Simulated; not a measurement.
Pu87+, 7 electrons, occupied as [He] 2s2 2p3.

Method: non-relativistic Kohn-Sham, LDA (Slater exchange, Perdew-Wang correlation), spin-unpolarised, spherical densities, point nucleus; relativity is left out, which matters for an element this heavy; computed with a radial shooting solver on a logarithmic mesh with Libxc functionals.

Energy parts (hartree):
part                       energy
total                 -13940.4339
kinetic                13939.6011
electron-nucleus      -28292.8568
Hartree                  517.3042
exchange-correlation    -104.4823

Orbitals (lengths in bohr, moments of r in powers of bohr):
| orbital | occ. | eigenvalue (hartree) | <r> |
|---|---|---|---|
| 1s | 2 | -4232.378 | 0.01606 |
| 2s | 2 | -1005.829 | 0.06554 |
| 2p | 3 | -993.7552 | 0.05503 |

The highest occupied level is 2p at -27041 eV. Virial ratio -V/T = 2.00006. Summed over all electrons, <r^2> = 0.02165 bohr^2, which gives a Langevin (diamagnetic) susceptibility term of -0.0171 x 10^-6 cm^3/mol. The density falls to 0.001 e/bohr^3 at r = 0.26 bohr.

Timing: the calculation behind this took 0.03 s of wall time on one thread (processor not recorded).
